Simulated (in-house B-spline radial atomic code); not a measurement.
Checks on a self-consistent run for the uranium ion U³⁺, [Xe] (4f5/2)5 (4f7/2)8 5d10 (5f7/2)3 6s2 6p6 (9d5/2)1. Level of theory: Dirac-Hartree-Fock, average of the jj configuration, Fermi nucleus of rms radius 5.8571 fm; calculated with a B-spline radial code for spherical atoms.

```json
{"orbital": "1s1/2", "q": "2", "ε (Eh)": "-4281.37861", "<1/r>": "122.408", "<r²>": "0.000262035", "small-component weight": "0.12726"}
{"orbital": "2s1/2", "q": "2", "ε (Eh)": "-808.50444", "<1/r>": "30.9573", "<r²>": "0.00385812", "small-component weight": "0.030011"}
{"orbital": "2p1/2", "q": "2", "ε (Eh)": "-778.72391", "<1/r>": "30.8783", "<r²>": "0.00266465", "small-component weight": "0.030127"}
{"orbital": "2p3/2", "q": "4", "ε (Eh)": "-637.94041", "<1/r>": "22.7746", "<r²>": "0.00382686", "small-component weight": "0.025489"}
{"orbital": "3s1/2", "q": "2", "ε (Eh)": "-209.04571", "<1/r>": "11.2792", "<r²>": "0.0249049", "small-component weight": "0.010322"}
{"orbital": "3p1/2", "q": "2", "ε (Eh)": "-195.50808", "<1/r>": "11.1769", "<r²>": "0.0224139", "small-component weight": "0.010269"}
{"orbital": "3p3/2", "q": "4", "ε (Eh)": "-162.77197", "<1/r>": "9.043", "<r²>": "0.0285026", "small-component weight": "0.0089222"}
{"orbital": "3d3/2", "q": "4", "ε (Eh)": "-141.39060", "<1/r>": "8.92774", "<r²>": "0.0214335", "small-component weight": "0.0087803"}
{"orbital": "3d5/2", "q": "6", "ε (Eh)": "-134.88264", "<1/r>": "8.49269", "<r²>": "0.0230784", "small-component weight": "0.0084336"}
{"orbital": "4s1/2", "q": "2", "ε (Eh)": "-56.53148", "<1/r>": "4.83621", "<r²>": "0.114937", "small-component weight": "0.0037428"}
{"orbital": "4p1/2", "q": "2", "ε (Eh)": "-50.35198", "<1/r>": "4.72525", "<r²>": "0.114738", "small-component weight": "0.0036424"}
{"orbital": "4p3/2", "q": "4", "ε (Eh)": "-41.69447", "<1/r>": "4.01854", "<r²>": "0.140811", "small-component weight": "0.0031672"}
{"orbital": "4d3/2", "q": "4", "ε (Eh)": "-31.77181", "<1/r>": "3.8311", "<r²>": "0.140155", "small-component weight": "0.0029427"}
{"orbital": "4d5/2", "q": "6", "ε (Eh)": "-30.27954", "<1/r>": "3.68469", "<r²>": "0.148392", "small-component weight": "0.0028249"}
{"orbital": "4f5/2", "q": "5", "ε (Eh)": "-17.34926", "<1/r>": "3.41046", "<r²>": "0.14124", "small-component weight": "0.0024653"}
{"orbital": "4f7/2", "q": "8", "ε (Eh)": "-16.99612", "<1/r>": "3.35724", "<r²>": "0.145022", "small-component weight": "0.0024183"}
{"orbital": "5s1/2", "q": "2", "ε (Eh)": "-14.28831", "<1/r>": "2.13778", "<r²>": "0.493823", "small-component weight": "0.0011868"}
{"orbital": "5p1/2", "q": "2", "ε (Eh)": "-11.76731", "<1/r>": "2.03231", "<r²>": "0.534869", "small-component weight": "0.0011011"}
{"orbital": "5p3/2", "q": "4", "ε (Eh)": "-9.70603", "<1/r>": "1.7734", "<r²>": "0.654357", "small-component weight": "0.00093687"}
{"orbital": "5d3/2", "q": "4", "ε (Eh)": "-5.82357", "<1/r>": "1.56041", "<r²>": "0.819625", "small-component weight": "0.00075355"}
{"orbital": "5d5/2", "q": "6", "ε (Eh)": "-5.60062", "<1/r>": "1.49977", "<r²>": "0.875339", "small-component weight": "0.00070958"}
{"orbital": "5f7/2", "q": "3", "ε (Eh)": "-1.69249", "<1/r>": "1.02866", "<r²>": "1.88091", "small-component weight": "0.00035858"}
{"orbital": "6s1/2", "q": "2", "ε (Eh)": "-3.43153", "<1/r>": "0.915888", "<r²>": "2.33773", "small-component weight": "0.00029739"}
{"orbital": "6p1/2", "q": "2", "ε (Eh)": "-2.57387", "<1/r>": "0.830423", "<r²>": "2.79821", "small-component weight": "0.00025063"}
{"orbital": "6p3/2", "q": "4", "ε (Eh)": "-2.19331", "<1/r>": "0.730561", "<r²>": "3.464", "small-component weight": "0.00020427"}
{"orbital": "9d5/2", "q": "1", "ε (Eh)": "-0.21920", "<1/r>": "0.103979", "<r²>": "191.052", "small-component weight": "9.7102e-06"}
```

Electron-electron repulsion V_ee = 9825.7298 hartree.

(1) What total energy follows from the eigenvalues?

(2) Does the Dirac virial theorem hold?

(3) What diamagnetic shielding (Lamb formula) and susceptibility (Langevin formula) do the radii give?

Answers

(1) The eigenvalues count the repulsion twice, so E = Σqε - V_ee = -18209.968 - 9825.730 = -28035.698 hartree; the run printed -28035.698.

(2) For a point nucleus E = -2c²Σq·w, with w the small-component weight. Here Σq·w = 0.74577 and c = 137.0360, so the ratio E/(-2c²Σq·w) is 1.000934; the finite nucleus accounts for the departure from 1.

(3) σ = (α²/3)Σq<1/r> = 784.156/(3·137.036²) = 13919 ppm, and χ = -0.79199×10⁻⁶·Σq<r²> = -189.2×10⁻⁶ cm³/mol with Σq<r²> = 238.83 bohr². Both are non-relativistic formulas without the paramagnetism of open shells; for so heavy an element the full relativistic shielding is larger by tens of per cent and can be twice as large.

Cost: the calculation behind this needed 1.7 s of wall time on one thread (processor not recorded).
